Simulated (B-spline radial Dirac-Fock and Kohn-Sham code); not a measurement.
## Energy-loss ionisation edge M4 of Cm

System: atomic curium, configuration 1s2 2s2 2p6 3s2 3p6 3d10 4s2 4p6 4d10 4f14 5s2 5p6 5d10 5f7 6s2 6p6 6d1 7s2. Method: the first Born approximation with generalised oscillator strengths from a Dirac-Hartree-Slater potential (longitudinal and transverse terms; continuum final states only, so no white lines or fine structure). Computed with a B-spline atomic structure program. The edge is taken at 4224.0 eV (tabulated value).

Edge shape dσ/dE in barn per eV:

| E − edge (eV) | 100 kV, 5 mrad | 120 kV, 100 mrad | 300 kV, 20 mrad |
| --- | --- | --- | --- |
| 1 | 0.00110 | 0.0821 | 0.0260 |
| 3 | 0.00209 | 0.137 | 0.0491 |
| 6 | 0.00413 | 0.252 | 0.0967 |
| 10 | 0.00706 | 0.416 | 0.165 |
| 15 | 0.00953 | 0.556 | 0.223 |
| 20 | 0.0106 | 0.620 | 0.249 |
| 30 | 0.0115 | 0.668 | 0.269 |
| 40 | 0.0119 | 0.693 | 0.279 |
| 50 | 0.0119 | 0.700 | 0.282 |
| 65 | 0.0117 | 0.692 | 0.278 |
| 80 | 0.0115 | 0.683 | 0.273 |
| 100 | 0.0112 | 0.673 | 0.268 |
| 125 | 0.0108 | 0.659 | 0.261 |
| 150 | 0.0105 | 0.645 | 0.254 |
| 200 | 0.00981 | 0.619 | 0.241 |
| 250 | 0.00921 | 0.595 | 0.230 |
| 300 | 0.00867 | 0.573 | 0.219 |

For the first setting the maximum lies 50 eV above the edge, a delayed edge: the centrifugal barrier keeps slow electrons of high angular momentum away from the core. The intensity 300 eV above the edge is 73 % of the maximum.
